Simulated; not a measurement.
All-electron atom: Ac I in [Rn] 6d1 7s2. Calculated with a radial shooting solver on a logarithmic mesh with Libxc functionals: Dirac Kohn-Sham, B86b exchange with PBE correlation, spin-unpolarised, spherical densities, point nucleus; open shells fill j = l - 1/2 first.

Unscreened Slater integrals over Kohn-Sham orbitals (cm^-1). Large and small components are both included. Empty in this configuration: 6d5/2.

integral          value
F0(6d3/2,6d3/2)   57673
F2(6d3/2,6d3/2)   29314
F0(6d3/2,7s1/2)   49795
G2(6d3/2,7s1/2)   19769
F0(6d3/2,6p3/2)   69820
F2(6d3/2,6p3/2)   31271
G1(6d3/2,6p3/2)   33744
G3(6d3/2,6p3/2)   20875
F0(6d3/2,6p1/2)   71596
G1(6d3/2,6p1/2)   26377
F0(6d3/2,6d5/2)   55959
F2(6d3/2,6d5/2)   28322
G2(6d3/2,6d5/2)   28265
G4(6d3/2,6d5/2)   18378
F0(7s1/2,7s1/2)   45487
F0(7s1/2,6p3/2)   55796
G1(7s1/2,6p3/2)  6171.0
F0(7s1/2,6p1/2)   56589
G1(7s1/2,6p1/2)  3777.9
F0(7s1/2,6d5/2)   48793
G2(7s1/2,6d5/2)   20636
F0(6p3/2,6p3/2)   96374
F2(6p3/2,6p3/2)   52545
F0(6p3/2,6p1/2)  101970
G2(6p3/2,6p1/2)   53019
F0(6p3/2,6d5/2)   66776
F2(6p3/2,6d5/2)   28687
G1(6p3/2,6d5/2)   29458
G3(6p3/2,6d5/2)   18264
F0(6p1/2,6p1/2)  109110
F0(6p1/2,6d5/2)   68292
G3(6p1/2,6d5/2)   14109
F0(6d5/2,6d5/2)   54393
F2(6d5/2,6d5/2)   27524
F4(6d5/2,6d5/2)   17869

Timing: the calculation behind this took 0.17 s on one thread (processor not recorded).
